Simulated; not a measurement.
Isolated molecules relaxed with PBE0-D4/def2-TZVP; ΔE leaves out vibrations. CCSD(T)/CBS adds triple-zeta CCSD(T) − MP2 to the extrapolated MP2 energy (def2 sets, frozen cores). This one scheme is used for every species. Functionals use def2-TZVPP. One conformer a species, not always the lowest.

`BC(F)[SiH3]` + `C#CO` → `BC(F)OC#C` + SiH₄  (substitution at a C–Si bond)

CCSD(T)/CBS gives +15.3 kcal/mol.

(1) Another level gave +15.9 kcal/mol. Which?
A. PBE/def2-TZVPP
B. ωB97M-V/def2-TZVPP
C. HF/def2-TZVPP
D. MP2/def2-TZVPP

Largest T1 diagnostic among the species: 0.013.

Results:

(1) B. ωB97M-V 15.9, HF/def2-TZVPP 8.9, MP2/def2-TZVPP 14.8, PBE 17.2 kcal/mol.

In def2-TZVPP, CCSD(T) changes the Hartree–Fock value by +4.8 kcal/mol (the triples alone add +0.4 kcal/mol) and MP2 changes it by +5.8 kcal/mol.

CCSD(T)/CBS has its own doubt, a few kJ/mol and more with outer-core shells, so smaller differences from it don't rank the levels.

Wall times of runs on species here (5 to 10 atoms): PBE0-D4/def2-TZVPP single point (4 runs), 0.45 to 3.3 s each; CCSD(T)/def2-TZVPP single point (4 runs), 1 s to 2.7 min each. They ran on 2 to 4 threads of Arm Neoverse V1 or Arm Neoverse V2 (where recorded). Some hosts were shared, and the program was a development build.
